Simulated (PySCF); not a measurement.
(1E)-1-bromobuta-1,3-diene (C4H5Br), SMILES C=C/C=C/Br. Atoms are numbered in the order given.

```xyz
10

C     -0.3692     3.6755     0.0000
C      0.3801     2.5607     0.0000
C     -0.1678     1.2122     0.0000
C      0.6021     0.1132     0.0000
Br    -0.0915    -1.6447     0.0000
H     -1.4625     3.6261     0.0000
H      0.0853     4.6687     0.0000
H      1.4731     2.6464     0.0000
H     -1.2579     1.1086     0.0000
H      1.6937     0.1452     0.0000
```

Coordinates come from a B3LYP-D3(BJ)/def2-SVP optimisation. One conformer was computed; it need not be the lowest.

Computed with PySCF with PBE/def2-TZVP.

ESP charges are fitted to the potential on shells at 1.4 to 2.0 van der Waals radii. Atomic charges (e):

| atom | IAO | ESP fit | Mulliken | meta-Löwdin |
|---|---|---|---|---|
| C1 | [?] | -0.51 | -0.27 | -0.26 |
| C2 | -0.13 | -0.04 | -0.07 | -0.10 |
| C3 | [?] | 0.00 | -0.10 | -0.11 |
| C4 | [?] | -0.33 | -0.09 | -0.15 |
| Br5 | 0.03 | -0.03 | -0.05 | -0.01 |
| H6 | 0.15 | 0.20 | 0.12 | 0.12 |
| H7 | 0.16 | 0.20 | 0.12 | 0.13 |
| H8 | 0.15 | 0.13 | 0.10 | 0.12 |
| H9 | [?] | 0.14 | 0.11 | 0.13 |
| H10 | 0.17 | 0.22 | 0.14 | 0.14 |

Task: What belongs in the gaps? (An estimate is asked for; the answer gives what the named calculation found.)

Result: 
- C1, IAO: -0.31
- C3, IAO: -0.15
- C4, IAO: -0.22
- H9, IAO: 0.16

Computed Mayer and Wiberg (Löwdin basis) orders of the bonds:
```
bond    Mayer  Wiberg
------  -----  ------
C1–C2    1.83    2.08
C2–C3    1.08    1.33
C3–C4    1.80    2.00
C4–Br5   1.07    1.67
C1–H6    0.95    0.89
C1–H7    0.95    0.89
C2–H8    0.95    0.82
C3–H9    0.94    0.81
C4–H10   0.94    0.86
```
